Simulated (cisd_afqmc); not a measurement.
Input (AFQMC/CISD/cc-pV(T+d)Z; cisd_afqmc is a phaseless AFQMC code with CISD trial states that reads the integrals written by the unnamed code): A basis named .json is the Basis Set Exchange file of that set.

Unnamed-code input:
```python
import cisd_afqmc

open("ham.yaml", "w").write("""\
crystal:
  periodic: [false, false, false]
  atoms:
    - {symbol: C, position_ang: [0.83050020, -0.52897354, 0.58716395]}
    - {symbol: Si, position_ang: [-0.62250116, 0.28654504, -0.33061739]}
    - {symbol: H, position_ang: [1.42776975, 0.24451013, 1.10533203]}
    - {symbol: H, position_ang: [1.51842671, -0.99720332, -0.14155002]}
    - {symbol: H, position_ang: [0.52020776, -1.28817706, 1.32065999]}
    - {symbol: H, position_ang: [0.26561082, 1.20308095, -1.17878217]}
basis:
  gaussian:
    orbitals: cc-pV_T+d_Z.json
magnetization: {spin_polarized: false}
correlation: {method: ccsd, electrons: outside_noble_gas, hamiltonian_folder: ham}
""")
rep = cisd_afqmc.dft("ham.yaml")
e_ccsd = rep["correlation"]["coupled_cluster"]["energy"]["hartree"]
out = cisd_afqmc.run("ham", e_ccsd, trial="CISD", walkers=1000, populations=1, threads=12, dt=0.005, steps=40, early=24, settle=10, least=100,
    cut=5e-5, rank_cut=2e-4, target=0.0004, seconds=1000, seed=4, memory=62639, gpu=True)
```

Output:

```
orbitals 119, occupied [6], factors 617 of 710, rank of the doubles 237 of 678
E(HF) = -329.092905
E(CCSD) on the cut factors = -329.415117, shift to the whole factors -0.000010
Energy of the trial state on the determinant = -329.415058
  tau behind 7.2 of longer steps, mean of the populations' last blocks
   2.0  -329.42713
   4.0  -329.42797
   6.0  -329.42692
   8.0  -329.42861
  10.0  -329.42749
  12.0  -329.42794
  14.0  -329.42826
  16.0  -329.42889
  18.0  -329.42692
  20.0  -329.42699
  22.0  -329.42805
blocks 100 (0 outliers left out), error by blocks joined: 1: 0.00012, 2: 0.00015, 4: 0.00017, 8: 0.00017
E(AFQMC/CISD) = -329.42781 +/- 0.00017
```

A triplet may lie lower; no result for it is given here.
